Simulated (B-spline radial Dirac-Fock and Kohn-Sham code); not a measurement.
# Magnetic form factor of the 5f shell of Np⁺

System: Np⁺, configuration 1s2 2s2 2p6 3s2 3p6 3d10 4s2 4p6 4d10 4f14 5s2 5p6 5d10 5f3 6s2 6p6 6d1 7s1 7p1 (not the ground configuration).

Method: Dirac-Fock densities. Computed with a radial atomic solver. ⟨j_K⟩ is the integral of the 5f radial density with the spherical Bessel function j_K(4πsr), s = sin θ/λ.

```
s (Å⁻¹)     ⟨j0⟩     ⟨j2⟩    ⟨j4⟩    ⟨j6⟩
      0   1.0000   0.0000  0.0000  0.0000
   0.05   0.9641   0.0142  0.0001  0.0000
    0.1   0.8650   0.0521  0.0014  0.0000
   0.15   0.7244   0.1017  0.0060  0.0003
    0.2   0.5680   0.1500  0.0153  0.0012
   0.25   0.4172   0.1875  0.0292  0.0034
    0.3   0.2857   0.2098  0.0459  0.0072
   0.35   0.1799   0.2165  0.0633  0.0128
    0.4   0.1004   0.2101  0.0793  0.0198
   0.45   0.0446   0.1943  0.0923  0.0277
    0.5   0.0083   0.1724  0.1017  0.0359
    0.6  -0.0226   0.1222  0.1089  0.0509
    0.7  -0.0221   0.0759  0.1032  0.0616
    0.8  -0.0097   0.0405  0.0893  0.0668
    0.9   0.0041   0.0168  0.0719  0.0669
      1   0.0148   0.0032  0.0543  0.0630
    1.1   0.0212  -0.0031  0.0384  0.0565
    1.2   0.0237  -0.0045  0.0254  0.0485
    1.4   0.0211  -0.0006  0.0081  0.0321
    1.6   0.0143   0.0053  0.0004  0.0183
```

Radial moments of the shell: ⟨r²⟩ = 1.990, ⟨r⁴⟩ = 7.712, ⟨r⁶⟩ = 54.56 in powers of bohr.
